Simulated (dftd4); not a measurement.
C2H6Al2Cl4, singlet, at a GFN2-xTB geometry (such geometries of metal compounds can be far from the true shape); dftd4 with D4 for b3lyp.

The dftd4 input:
```
$ dftd4 mol.xyz --func b3lyp --charge 0 --json dftd4.json --noedisp --grad

# file mol.xyz
14

Al     1.28354974    -0.00405151    -0.04293520
Al    -1.28327650     0.00430630    -0.05042458
C      0.00687997     1.75758629    -0.39657645
H      0.87197614     2.30426671     0.01970951
H     -0.85705231     2.30989658     0.01466463
H      0.01070645     1.96950739    -1.47152813
Cl     1.90567531    -0.01135752     1.88696771
Cl     2.56716234    -0.00392659    -1.61095405
C     -0.00453054    -1.75539543    -0.40619720
H     -0.87203976    -2.30432603     0.00202799
H      0.85698869    -2.30995590     0.00707288
H     -0.00206167    -1.96144605    -1.48229355
Cl    -1.91668763     0.00108843     1.87581498
Cl    -2.55768920     0.01276038    -1.62590713
```

It wrote (shortened):

```
                    ____  _____ _____     ____  _  _
      -------------|  _ \|  ___|_   _|---|  _ \| || |------------
     |             | | | | |_    | | ___ | | | | || |_           |
     |             | |_| |  _|   | ||___|| |_| |__   _|          |
     |             |____/|_|     |_|     |____/   |_|            |
     |             ===================================           |
     |            E. Caldeweyher, S. Ehlert & S. Grimme          |
     |          Mulliken Center for Theoretical Chemistry        |
     |                    University of Bonn                     |
      -----------------------------------------------------------

Rational (Becke-Johnson) damping: b3lyp-D4-ATM
---------------------
  s6         1.0000
  s8         2.0293
  s9         1.0000
  a1         0.4087
  a2         4.5381
 alp        16.0000
--------------------

Dispersion energy:      -3.4565507428116E-02 Eh

Gradient norm:           4.2269370507205E-03 Eh/a0
--------------------------------------------------
     #    Z           dE/dx      dE/dy      dE/dz
--------------------------------------------------
     1   13 Al    8.643E-04 -2.853E-06  1.686E-05
     2   13 Al   -8.643E-04  2.775E-06  1.181E-05
     3    6 C     4.137E-06  1.075E-03 -2.187E-04
     4    1 H     4.592E-05  2.818E-04 -7.447E-06
     5    1 H    -4.404E-05  2.821E-04 -7.709E-06
     6    1 H     1.193E-06  2.605E-04 -1.183E-04
     7   17 Cl    1.301E-03 -8.056E-06  1.399E-03
     8   17 Cl    1.411E-03 -1.714E-06 -1.048E-03
     9    6 C    -2.840E-06 -1.073E-03 -2.246E-04
    10    1 H    -4.587E-05 -2.817E-04 -9.253E-06
    11    1 H     4.409E-05 -2.820E-04 -8.991E-06
    12    1 H    -4.967E-07 -2.598E-04 -1.197E-04
    13   17 Cl   -1.309E-03  4.422E-07  1.391E-03
    14   17 Cl   -1.405E-03  7.456E-06 -1.056E-03
--------------------------------------------------

Virial:
--------------------------------------------------
      component           x          y          z
--------------------------------------------------
          x       2.755E-02 -4.417E-05  2.973E-05
          y      -4.417E-05  1.398E-02 -9.335E-06
          z       2.973E-05 -9.335E-06  1.735E-02
--------------------------------------------------

[Info] Dispersion results written to 'dftd4.txt'
[Info] JSON dump of results written to 'dftd4.json'
```
